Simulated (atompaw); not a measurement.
## Cutoff test, copper (Cu), PAW (atompaw)

Cu, PAW, made with atompaw 4.2.0.5 (PBE, scalar-relativistic). Core [Ne], reference 3s2 3p6 3d10 4s1 4p0. Waves: 3s (bound): rc 1.15 bohr; 4s (bound): rc 1.50 bohr; 3p (bound): rc 1.00 bohr; 4p (bound, empty): rc 1.50 bohr; 3d (bound): rc 1.50 bohr; 3d channel at 0.8 Ry: rc 1.50 bohr; 4f channel at 0.1 Ry: rc 1.05 bohr. Local part: vpsmatchnc scheme with l = 4 at -0.5 Ry, radius 1.15 bohr. Core correction: smooth core density matched at 1.10 bohr. Augmentation charge: sinc compensation charge, radius 1.40 bohr; PAW radius 1.50 bohr; waves and projectors: modrrkj vanderbiltortho.

The pseudo-atom Hamiltonian at the reference potential is diagonalised in spherical Bessel functions j_l(qr) that vanish at 20 bohr, with q² up to the cutoff. All-electron valence levels (Ry): 3s -8.4306, 4s -0.3388, 3p -5.3025, 4p -0.0512, 3d -0.3703.

Q: How do the lowest levels (Ry) of each channel move with the cutoff, and are there ghosts?

A:

```json
{"cutoff (Ry)": "8", "s #1": "-5.4841", "s #2": "-0.2327", "s #3": "0.0187", "p #1": "-0.0638", "p #2": "0.0517", "d #1": "0.0626", "d #2": "0.1504", "f #1": "0.1119", "f #2": "0.2395", "Σ f·Δε (mRy)": "41761.0"}
{"cutoff (Ry)": "12", "s #1": "-7.1288", "s #2": "-0.3016", "s #3": "0.0114", "p #1": "-0.0649", "p #2": "0.0515", "d #1": "0.0621", "d #2": "0.1470", "f #1": "0.1119", "f #2": "0.2395", "Σ f·Δε (mRy)": "38391.6"}
{"cutoff (Ry)": "21", "s #1": "-8.2933", "s #2": "-0.3371", "s #3": "0.0081", "p #1": "-0.0698", "p #2": "0.0502", "d #1": "-0.1433", "d #2": "0.0649", "f #1": "0.1119", "f #2": "0.2395", "Σ f·Δε (mRy)": "33942.9"}
{"cutoff (Ry)": "30", "s #1": "-8.4169", "s #2": "-0.3388", "s #3": "0.0080", "p #1": "-3.6201", "p #2": "-0.0501", "d #1": "-0.3363", "d #2": "0.0640", "f #1": "0.1119", "f #2": "0.2395", "Σ f·Δε (mRy)": "10462.2"}
{"cutoff (Ry)": "40", "s #1": "-8.4289", "s #2": "-0.3388", "s #3": "0.0080", "p #1": "-4.9777", "p #2": "-0.0511", "d #1": "-0.3687", "d #2": "0.0639", "f #1": "0.1119", "f #2": "0.2395", "Σ f·Δε (mRy)": "1969.2"}
{"cutoff (Ry)": "50", "s #1": "-8.4292", "s #2": "-0.3388", "s #3": "0.0080", "p #1": "-5.2518", "p #2": "-0.0511", "d #1": "-0.3691", "d #2": "0.0639", "f #1": "0.1119", "f #2": "0.2395", "Σ f·Δε (mRy)": "319.5"}
{"cutoff (Ry)": "70", "s #1": "-8.4304", "s #2": "-0.3388", "s #3": "0.0080", "p #1": "-5.3001", "p #2": "-0.0511", "d #1": "-0.3702", "d #2": "0.0639", "f #1": "0.1119", "f #2": "0.2395", "Σ f·Δε (mRy)": "16.6"}
{"cutoff (Ry)": "90", "s #1": "-8.4305", "s #2": "-0.3388", "s #3": "0.0080", "p #1": "-5.3006", "p #2": "-0.0511", "d #1": "-0.3703", "d #2": "0.0639", "f #1": "0.1119", "f #2": "0.2395", "Σ f·Δε (mRy)": "12.5"}
{"cutoff (Ry)": "110", "s #1": "-8.4306", "s #2": "-0.3388", "s #3": "0.0080", "p #1": "-5.3019", "p #2": "-0.0511", "d #1": "-0.3703", "d #2": "0.0639", "f #1": "0.1119", "f #2": "0.2395", "Σ f·Δε (mRy)": "4.2"}
{"cutoff (Ry)": "160", "s #1": "-8.4306", "s #2": "-0.3388", "s #3": "0.0080", "p #1": "-5.3023", "p #2": "-0.0511", "d #1": "-0.3704", "d #2": "0.0639", "f #1": "0.1119", "f #2": "0.2395", "Σ f·Δε (mRy)": "0.9"}
{"cutoff (Ry)": "200", "s #1": "-8.4306", "s #2": "-0.3388", "s #3": "0.0080", "p #1": "-5.3025", "p #2": "-0.0511", "d #1": "-0.3704", "d #2": "0.0639", "f #1": "0.1119", "f #2": "0.2395", "Σ f·Δε (mRy)": "0.3"}
{"cutoff (Ry)": "400", "s #1": "-8.4306", "s #2": "-0.3388", "s #3": "0.0080", "p #1": "-5.3025", "p #2": "-0.0511", "d #1": "-0.3704", "d #2": "0.0639", "f #1": "0.1119", "f #2": "0.2395", "Σ f·Δε (mRy)": "0.0"}
```

Result: no extra level below or beside the all-electron valence levels (s, p, d, f tested); 10 mRy is reached at 100 Ry and 1 mRy at 160 Ry.

Run time: the atompaw run behind this took 5.3 s (wall time) on one thread (processor not recorded).
